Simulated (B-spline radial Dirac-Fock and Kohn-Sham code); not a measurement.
# Atomic flerovium: differential elastic cross section for electrons at 108 eV

Method: relativistic (Dirac) partial waves in the static field of the Dirac-Fock atom with Furness-McCarthy exchange, without polarisation or absorption potentials. Computed with a radial finite-basis atomic code. Below a few hundred eV the neglected polarisation potential matters, most of all at small angles.

| θ (°) | dσ/dΩ (a₀²/sr) | Sherman function |
| --- | --- | --- |
| 5 | 86.4 | 0.005 |
| 10 | 63.2 | 0.014 |
| 15 | 43.1 | 0.032 |
| 20 | 28.6 | 0.060 |
| 25 | 17.6 | 0.098 |
| 30 | 9.17 | 0.158 |
| 35 | 3.61 | 0.272 |
| 40 | 0.806 | 0.550 |
| 45 | 0.142 | -0.358 |
| 50 | 0.611 | -0.688 |
| 55 | 1.25 | -0.502 |
| 60 | 1.48 | -0.457 |
| 65 | 1.21 | -0.493 |
| 70 | 0.680 | -0.628 |
| 75 | 0.240 | -0.908 |
| 80 | 0.0883 | -0.138 |
| 85 | 0.197 | 0.775 |
| 90 | 0.377 | 0.670 |
| 95 | 0.436 | 0.633 |
| 100 | 0.319 | 0.712 |
| 105 | 0.145 | 0.864 |
| 110 | 0.121 | 0.004 |
| 115 | 0.393 | -0.291 |
| 120 | 0.926 | -0.206 |
| 125 | 1.49 | -0.145 |
| 130 | 1.78 | -0.107 |
| 135 | 1.59 | -0.084 |
| 140 | 0.968 | -0.071 |
| 145 | 0.269 | -0.072 |
| 150 | 0.0154 | 0.115 |
| 155 | 0.676 | -0.007 |
| 160 | 2.42 | -0.011 |
| 165 | 4.98 | -0.009 |
| 170 | 7.71 | -0.006 |
| 175 | 9.80 | -0.003 |

The total elastic cross section is 39.3 a₀², the first transport cross section 14.1 a₀² and the second, weighted with (3/2) sin²θ, 12.0 a₀². The mean deflection is ⟨1 − cos θ⟩ = 0.358, and 16 % of the collisions scatter beyond 90°.

On this grid of angles the cross section has minima near 45°, 80°, 110°, 150°, from interference among the few low partial waves with large phase shifts.
